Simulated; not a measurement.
Saddle point of C$_{2}$H$_{6}$ClGa, closed shell (C₂H₆ClGa ([CH3][Ga]([CH3])[Cl]) → CH₂ClGa ([CH2][Ga][Cl]) + CH₄; bonds formed: C2–H4; bonds broken: Ga1–C2, C3–H4), PBE0-D4/def2-TZVP structure:

```xyz
10
angstrom
Ga -0.5035 0.5131 -0.9823
C 0.9131 0.4899 0.7815
C -0.8667 -1.2829 -0.5751
H -0.0703 -0.4378 0.5032
Cl -1.2761 2.4997 -1.1962
H 0.8971 0.0583 1.7881
H 1.8997 0.3063 0.3565
H 0.7619 1.5633 0.9272
H 0.0232 -1.8931 -0.7593
H -1.7784 -1.8170 -0.8433
```

Energies are electronic, without zero-point energy. Barriers and step energies count from the start structure reached by relaxing down the imaginary mode; all methods use the PBE0-D4 structures, on which another method's saddle can fall below an end. Basis: def2-TZVPP, with def2-QZVPP for the basis limit; cores frozen in the correlated methods. Filled d shells of the heavier atoms are correlated. The def2 sets are not built for correlating such inner shells, so the correlated values are less sure here. B3LYP uses VWN-RPA correlation. Extrapolation: Hartree–Fock as exp(−7.88 √X), correlation as X^−2.97.

```
      method  barrier (kJ/mol)  step energy (kJ/mol)
       SPW92             314.0                 248.3
      PBE-D4             327.8                 231.1
     BLYP-D4             335.7                 216.3
   r2SCAN-D4             348.3                 244.2
      B97M-V             356.9                 236.2
     PBE0-D4             358.9                 254.6
    B3LYP-D4                 ?                 237.1
  r2SCAN0-D4             370.5                 260.7
    BHLYP-D4             396.5                 261.3
CAM-B3LYP-D4                 ?                 256.1
     wB97X-V             388.1                 266.6
     wB97M-V             376.7                 255.7
      B2PLYP             366.9                 241.5
    PBE-QIDH             377.5                 266.6
  RPA on PBE             360.3                 234.6
          HF             451.0                 276.3
         MP2                 ?                 252.7
        CCSD             387.1                 254.8
     CCSD(T)             368.7                 245.5
```

Fill in the withheld barriers. (An estimate is asked for; the value comes from the calculation.)

By the calculation: B3LYP-D4 360.8; MP2 367.4; CAM-B3LYP-D4 380.7 kJ/mol. Each is the energy of the saddle less that of the start structure, by the same method.

For comparison, the barrier by CCSD(T) at an estimated basis limit (MP2 extrapolated from triple and quadruple zeta, plus CCSD(T) − MP2 in triple zeta) is 365.3 kJ/mol.

The T1 diagnostic stays at or below 0.015. The restricted Hartree–Fock reference is unstable towards an unrestricted one at one or more of these structures. The start structure is not quite a true minimum (one mode of 32i cm⁻¹).

Labels in which every atom is bracketed show which atoms are joined, not bond orders.

For scale, one of the runs: CCSD(T)/def2-TZVPP, 236 basis functions, launched by `dft run in.yaml --threads 4 --pin off --events-out ev --progress --plain --max-ram 9574MiB`. Time: 2.4 min of wall clock on 4 CPU threads of an Arm Neoverse V2; the host was shared. Peak host memory: 4.2 GiB.
